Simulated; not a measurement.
C12H24Br3O3V⁺, that is fac-VBr3(THF)3 with one electron fewer. The state is a doublet with charge 1. Geometry PBE-D4/def2-SVP, that of the neutral triplet; atoms count from 1.

```tsv
atom	x (Å)	y (Å)	z (Å)
V1	-1.101	-0.989	-0.632
Br2	-1.317	-1.143	-3.062
O3	-0.457	-0.727	1.471
C4	0.903	-1.083	1.854
C5	0.856	-1.262	3.366
C6	-0.540	-1.868	3.553
C7	-1.374	-1.060	2.568
H8	1.580	-0.281	1.502
H9	1.166	-2.035	1.344
H10	1.675	-1.911	3.734
H11	0.934	-0.282	3.884
H12	-0.538	-2.935	3.251
H13	-0.925	-1.795	4.589
H14	-2.234	-1.605	2.137
H15	-1.735	-0.102	3.003
Br16	-0.976	-3.383	-0.145
O17	-0.988	1.222	-0.657
C18	-1.102	1.960	0.594
C19	-1.487	3.376	0.187
C20	-2.384	3.106	-1.027
C21	-1.637	1.982	-1.731
H22	-0.137	1.878	1.130
H23	-1.901	1.484	1.203
H24	-1.999	3.920	1.005
H25	-0.591	3.963	-0.107
H26	-3.378	2.742	-0.697
H27	-2.530	3.988	-1.681
H28	-2.280	1.284	-2.299
H29	-0.836	2.361	-2.403
Br30	-3.460	-0.647	-0.091
O31	1.071	-0.825	-1.028
C32	1.594	0.378	-1.662
C33	2.942	-0.030	-2.241
C34	2.663	-1.476	-2.663
C35	1.826	-1.991	-1.502
H36	1.641	1.177	-0.897
H37	0.885	0.678	-2.463
H38	3.250	0.626	-3.079
H39	3.736	0.008	-1.465
H40	2.059	-1.495	-3.594
H41	3.577	-2.081	-2.824
H42	1.098	-2.779	-1.768
H43	2.452	-2.351	-0.656
```

Single mean-field runs in def2-TZVP are fitted with def2-universal-jkfit.

**Question.** Estimate the Mulliken populations of the heavy atoms from the PBE0/def2-TZVP orbitals of the program.

**Answer.** 
```tsv
atom	charge (e)	spin (α − β)	d electrons
V1	0.48	1.41	3.31
Br2	-0.15	-0.12	–
O3	-0.28	-0.02	–
C4	-0.09	0.00	–
C5	-0.18	0.00	–
C6	-0.21	0.00	–
C7	-0.10	0.00	–
Br16	-0.15	-0.12	–
O17	-0.28	-0.02	–
C18	-0.09	0.00	–
C19	-0.18	0.00	–
C20	-0.21	0.00	–
C21	-0.10	0.00	–
Br30	-0.15	-0.12	–
O31	-0.28	-0.02	–
C32	-0.09	0.00	–
C33	-0.18	0.00	–
C34	-0.21	0.00	–
C35	-0.09	0.00	–
```
Mulliken values depend strongly on the basis.

**Question.** Where does the spin sit?

**Answer.** Summed by element: V 1.41, Br -0.36, O -0.05, C 0.00, H 0.00, of 1 unpaired in all. Largest on single atoms: V1 1.41, Br30 -0.12, Br2 -0.12.

**Question.** And the Mayer bond orders between heavy atoms (over 0.3)?

**Answer.** V1–Br2 1.27 (2.44 Å); V1–O3 0.40 (2.22 Å); V1–Br16 1.27 (2.45 Å); V1–O17 0.40 (2.21 Å); V1–Br30 1.28 (2.44 Å); V1–O31 0.40 (2.21 Å); O3–C4 0.83 (1.46 Å); O3–C7 0.81 (1.47 Å); C4–C5 1.03 (1.52 Å); C5–C6 0.99 (1.53 Å); C6–C7 1.03 (1.52 Å); O17–C18 0.83 (1.46 Å); O17–C21 0.81 (1.47 Å); C18–C19 1.03 (1.52 Å); C19–C20 0.99 (1.53 Å); C20–C21 1.03 (1.52 Å); O31–C32 0.83 (1.46 Å); O31–C35 0.81 (1.47 Å); C32–C33 1.03 (1.52 Å); C33–C34 0.99 (1.53 Å); C34–C35 1.03 (1.52 Å).
